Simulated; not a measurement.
Reactions of `B[SiH]([GeH3])C#N`.

Calculated with an electronic-structure code (gas phase, PBE0-D4/def2-TZVP geometries, no zero-point term in ΔE). CCSD(T)/CBS is the MP2 limit (def2-TZVPP, def2-QZVPP) plus CCSD(T) − MP2 in def2-TZVPP, frozen cores. This one scheme is used for every species. DFT in def2-TZVPP. For Ge outer-core shells are correlated without core-valence functions, which leaves a few kJ/mol of doubt a bond. Scalar relativity is left out up to krypton. Each species was taken in one conformer, which may not be the lowest.

```tsv
reaction	r2SCAN-D4 (kcal/mol)	HF/CBS(def2) (kcal/mol)	PBE0-D4 (kcal/mol)	CCSD(T)/CBS(def2) (kcal/mol)
`B[SiH]([GeH3])C#N` + `CNc1ccccc1` → `C[N]([GeH3])c1ccccc1` + `B[SiH2]C#N`	9.1	5.3	9.7	5.5
`B[SiH]([GeH3])C#N` + `CB(N)[SiH3]` → `B[SiH2][GeH3]` + `CB(N)[SiH2]C#N`	-1.9	-1.6	-1.8	-1.8
`B[SiH]([GeH3])C#N` + ethanol → `CC(O)C#N` + `B[SiH2][GeH3]`	11.3	12.5	10.9	12.6
`B[SiH]([GeH3])C#N` + `C=CS` → `C=C[S][GeH3]` + `B[SiH2]C#N`	-2.7	-8.1	-2.5	-4.3
`B[SiH]([GeH3])C#N` + `C=O` → `B[SiH]([GeH3])C=O` + `C#N`	11.5	17.6	12.3	13.3
`B[SiH]([GeH3])C#N` + `C=CN[SiH2]Cl` → `C=C[N]([GeH3])[SiH2]Cl` + `B[SiH2]C#N`	6.9	2.7	7.5	3.2
`B[SiH]([GeH3])C#N` + `C[Si](O)(O)F` → `B[Si](O)(O)F` + `C[SiH]([GeH3])C#N`	7.5	5.3	6.9	6.2
`B[SiH]([GeH3])C#N` + `OC(O)O` → `N#COC(O)O` + `B[SiH2][GeH3]`	25.4	30.6	26.3	31.6
`B[SiH]([GeH3])C#N` + `[SH][GeH3]` → `[GeH3][S][GeH3]` + `B[SiH2]C#N`	-4.4	-9.4	-4.1	-6.0
`B[SiH]([GeH3])C#N` + H₂ → `B[SiH2][GeH3]` + `C#N`	6.0	1.8	5.0	5.2
```

Largest T1 diagnostic: 0.015, for `B[SiH]([GeH3])C=O`.

Wall times of runs on species here (2 to 20 atoms): PBE0-D4/def2-TZVPP single point (24 runs), 0.05 to 9 s each on 2 to 4 threads, plus one NVIDIA H100 GPU for 3 of the runs; PBE0-D4/def2-TZVP vibrational analysis (19 runs), 0.15 s to 5.5 min each on 2 to 4 threads, plus one NVIDIA H100 GPU for one of the runs. They ran on various AMD EPYC, Arm Neoverse and Intel Xeon processors (where recorded). Some hosts and some GPUs were shared, and the program was a development build.
